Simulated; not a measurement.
The numbers below are computed, except where a source is named.
Bh2+, configuration [Hg] 5f14 6p5 6d4 7s1 6f1 (not the ground configuration).

Level of theory: scalar-relativistic Kohn-Sham, r2SCAN, spin-polarised, spherical densities, finite nucleus; open shells are filled with parallel spins first (spin-orbit coupling, left out, can overturn this in heavy ions); meta-GGA in the generalised Kohn-Sham scheme; Fermi nuclear charge, rms radius 5.97 fm (estimated from 0.836 A^(1/3) + 0.57 fm) (a radial shooting solver on a logarithmic mesh with Libxc functionals).

Energy parts (eV):
part                       energy
total                 -1128782.89
kinetic                1439812.79
electron-nucleus      -2957018.90
Hartree                 405407.11
exchange-correlation    -16983.88

Orbitals (lengths in bohr, moments of r in powers of bohr; <r^-3> diverges for s and p1/2):
| orbital | occ. | eigenvalue (eV) | <1/r> | <r^2> | <r> | <r^-3> |
|---|---|---|---|---|---|---|
| 1s up | 1 | -170065.5 | 166.9 | 0.0001649 | 0.01069 | - |
| 1s down | 1 | -170065.4 | 166.9 | 0.0001649 | 0.01069 | - |
| 2s up | 1 | -33922.22 | 39.44 | 0.002411 | 0.04482 | - |
| 2s down | 1 | -33921.99 | 39.44 | 0.002411 | 0.04482 | - |
| 2p up | 3 | -26293.31 | 29.47 | 0.002397 | 0.04411 | 93310 |
| 2p down | 3 | -26293.07 | 29.47 | 0.002397 | 0.04411 | 93310 |
| 3s up | 1 | -9006.951 | 14.23 | 0.01558 | 0.1164 | - |
| 3s down | 1 | -9006.890 | 14.23 | 0.01558 | 0.1164 | - |
| 3p up | 3 | -6951.402 | 11.51 | 0.01807 | 0.1246 | 24110 |
| 3p down | 3 | -6951.333 | 11.51 | 0.01807 | 0.1246 | 24110 |
| 3d up | 5 | -5574.702 | 10.43 | 0.01534 | 0.1146 | 2256 |
| 3d down | 5 | -5574.546 | 10.43 | 0.01534 | 0.1146 | 2256 |
| 4s up | 1 | -2528.923 | 6.227 | 0.06988 | 0.2488 | - |
| 4s down | 1 | -2528.703 | 6.227 | 0.06989 | 0.2488 | - |
| 4p up | 3 | -1860.922 | 5.200 | 0.08609 | 0.2754 | 6860 |
| 4p down | 3 | -1860.744 | 5.200 | 0.08609 | 0.2754 | 6859 |
| 4d up | 5 | -1333.938 | 4.666 | 0.09296 | 0.2845 | 601.7 |
| 4d down | 5 | -1333.712 | 4.666 | 0.09295 | 0.2845 | 601.7 |
| 4f up | 7 | -826.7055 | 4.312 | 0.08551 | 0.2720 | 140.3 |
| 4f down | 7 | -826.4782 | 4.312 | 0.08549 | 0.2720 | 140.3 |
| 5s up | 1 | -642.1917 | 2.908 | 0.2774 | 0.4983 | - |
| 5s down | 1 | -641.5436 | 2.907 | 0.2776 | 0.4984 | - |
| 5p up | 3 | -424.8584 | 2.425 | 0.3650 | 0.5704 | 1854 |
| 5p down | 3 | -424.3613 | 2.424 | 0.3651 | 0.5706 | 1851 |
| 5d up | 5 | -237.3616 | 2.061 | 0.4780 | 0.6494 | 141.3 |
| 5d down | 5 | -236.8874 | 2.061 | 0.4768 | 0.6488 | 141.3 |
| 5f up | 7 | -64.8316 | 1.578 | 0.8080 | 0.8279 | 21.60 |
| 5f down | 7 | -63.7272 | 1.593 | 0.7830 | 0.8171 | 22.00 |
| 6s up | 1 | -127.2947 | 1.278 | 1.243 | 1.056 | - |
| 6s down | 1 | -124.8299 | 1.297 | 1.212 | 1.043 | - |
| 6p up | 3 | -72.7690 | 0.9877 | 1.942 | 1.317 | 326.5 |
| 6p down | 2 | -68.4439 | 1.011 | 1.868 | 1.292 | 346.6 |
| 6d up | 4 | -29.4086 | 0.6894 | 3.844 | 1.840 | 14.94 |
| 6d down | 0 | -23.7647 | 0.6952 | 3.877 | 1.841 | 15.52 |
| 6f up | 1 | -6.5923 | 0.2512 | 27.16 | 4.857 | 0.2969 |
| 7s up | 1 | -28.5027 | 0.5329 | 6.465 | 2.409 | - |
| 7s down | 0 | -22.8825 | 0.5091 | 6.957 | 2.497 | - |
| 7p up | 0 | -16.8495 | 0.3947 | 11.59 | 3.217 | 52.94 |
| 7d up | 0 | -8.5653 | 0.2436 | 28.82 | 5.089 | 1.794 |

The highest occupied level is 6f up at -6.592 eV. The configuration is held as typed, so some empty levels lie below it. Spin moment in Bohr magnetons: 7. The electron density at the nucleus is 2.566e+07 e/bohr^3 (large components only).

Cost: the run behind this needed 0.33 s of wall time on one thread (processor not recorded).
